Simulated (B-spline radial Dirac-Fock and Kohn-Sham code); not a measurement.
# Electron momentum distribution of Hs⁹⁶⁺: Compton profiles

System: the Hs⁹⁶⁺ ion, configuration 1s2 2s2 2p6 3s2 (predicted ground configuration).

Input of the calculation (task.json; shells as n, l, electrons):

```json
{"items": [{
  "Z": 108,
  "q": 96,
  "cfg": [[1, 0, 2], [2, 0, 2], [2, 1, 6], [3, 0, 2]],
  "A": 269,
  "rrms": 5.9666,
  "do": ["scatter"],
  "s": [0.0, 0.05, 0.1, 0.15, 0.2, 0.25, 0.3, 0.35, 0.4, 0.45, 0.5, 0.6, 0.7, 0.8, 0.9, 1.0, 1.1, 1.2, 1.4, 1.6, 1.8, 2.0, 2.5, 3.0, 3.5, 4.0, 5.0, 6.0],
  "pz": [0, 0.1, 0.15, 0.22, 0.32, 0.46, 0.68, 1.0, 1.5, 2.2, 3.2, 4.6, 6.8, 10.0, 15.0, 21.0, 32.0, 46.0, 68.0, 100.0, 150.0],
  "hv_scatter": [1000, 2000, 8047.8, 17479.3, 20000, 30000, 50000, 1000000]
}]}
```

Command: `python xray_run.py task.json out`

Calculated with a radial atomic solver, using the impulse approximation on relativistic Hartree-Fock (Dirac-Fock) wave functions, averaged over the configuration. pz is in atomic units of momentum; subshell profiles are per electron, for a selection of subshells; open shells are spread over both j values by their weights.

```
 pz   J total   J 2p1/2   J 2p3/2   J 3s1/2
  0    0.2025   0.00946    0.0124    0.0413
  1    0.2018   0.00946    0.0124    0.0409
1.5    0.2008   0.00946    0.0124    0.0405
2.2    0.1988   0.00946    0.0124    0.0396
3.2    0.1949   0.00946    0.0124    0.0378
4.6    0.1873   0.00946    0.0124    0.0344
6.8    0.1723   0.00945    0.0123    0.0278
 10    0.1485   0.00941    0.0122    0.0179
 15    0.1186   0.00924    0.0118   0.00734
 21   0.09759   0.00879    0.0107   0.00376
 32   0.06852   0.00722   0.00756   0.00319
 46   0.03730   0.00476   0.00385   0.00108
 68   0.01560   0.00207   0.00110  0.000140
100  0.006467  0.000621  0.000191  0.000109
150  0.002364  0.000135  2.10e-05  5.80e-05
```

J(0) = 0.2025. The 3s1/2 subshell gives the largest part, 41 %.

Mean momentum ⟨p⟩ by subshell (a.u.): 1s1/2 159, 2s1/2 57.0, 2p1/2 72.4, 2p3/2 50.9, 3s1/2 29.3.
